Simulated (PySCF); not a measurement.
Work out the structure from these simulated measurements.

Formula: C6H8O2.

| Item | Value |
| --- | --- |
| Triplet | lowest triplet excitation (Tamm–Dancoff): 4.32 eV [TDA PBE0/def2-SVPD] |
| Rotational structure | rotational constants A, B, C: 4.619, 1.263, 1.183 GHz [GFN2-xTB] |
| Polarisability | 74.6 au [PBE0/def2-SVPD] |
| Dipole | 2.00 D [PBE0/def2-SVPD] |
| 13C NMR | chemical shifts (computed TMS as zero) by class: 165.1 (1 C), 151.3 (1 C), 136.9 (1 C), 66.3 (1 C), 30.6 (1 C), 28.3 (1 C) ppm [GIAO PBE0/pcSseg-1] |
| UV, strongest line | among the 6 lowest singlet transitions: S4 at 7.04 eV (176 nm, f = 0.225) [TDDFT PBE0/def2-SVPD] |

The electronic properties come from PySCF, for the isolated species, density fitting. Levels stand in brackets. The structure is a single GFN2-xTB conformer in the gas phase; no vibrational or solvent corrections. NMR classes are plain means over equivalent atoms (diastereotopic ones count apart unless rotation or inversion swaps them), as if these changed places fast.

Problem. Propose a structure and show how it fits.

Solution. Numbering: `[O:1]=[CH:2][O:3][CH2:4][C:5]1=[CH:6][CH2:7][CH2:8]1`. Its formula, C6H8O2, gives 3 degrees of unsaturation: 1 ring and 2 π bonds in the structure found. 6 carbons fall into 6 classes; from least to most shielded: ester carbonyl carbon [C2] (165.1 ppm), fully substituted alkene carbon [C5] (151.3 ppm), alkene CH carbon [C6] (136.9 ppm), chain sp3 carbon bound to oxygen [C4] (66.3 ppm), allylic carbon [C8] (30.6 ppm), allylic carbon [C7] (28.3 ppm). The optimised geometry has point group C1 and is an asymmetric top. Structure: `O(CC1=CCC1)C=O`. Computed isomers that give other values at the same levels: `C=CC(=O)C(=O)CC` (rotational constant A: 5.038 GHz; this holds for the one conformer computed); `O=CC[C@@H]1CC=CO1` (13C chemical shifts (computed TMS as zero) by class: 206.6 (1 C), 153.5 (1 C), 104.9 (1 C), 80.9 (1 C), 53.8 (1 C), 36.7 (1 C) ppm); `C=CC[C@@H]1CC(=O)O1` (rotational constant A: 5.834 GHz; this holds for the one conformer computed). The assignments are read from this structure; whether some other isomer fits the data as well wasn't checked.

The values belong to the conformer `[O:1]=[CH:2][O:3][CH2:4][C:5]1=[CH:6][CH2:7][CH2:8]1`: O1–C2–O3–C4 -2°, C2–O3–C4–C5 -81°, O3–C4–C5–C6 -2°.

Cost: 5 timed runs behind this (inputs of 16 atoms) took 44 to 93 s of wall time each (median 61 s), on one thread of various Arm Neoverse and Intel Xeon processors (where recorded). For example: PBE0/pcSseg-1 NMR shielding (2 runs), 44 to 93 s each; TDDFT PBE0/def2-SVPD, 77 s. Each time covers all that its run computed. Some hosts were shared, so the times are rough.
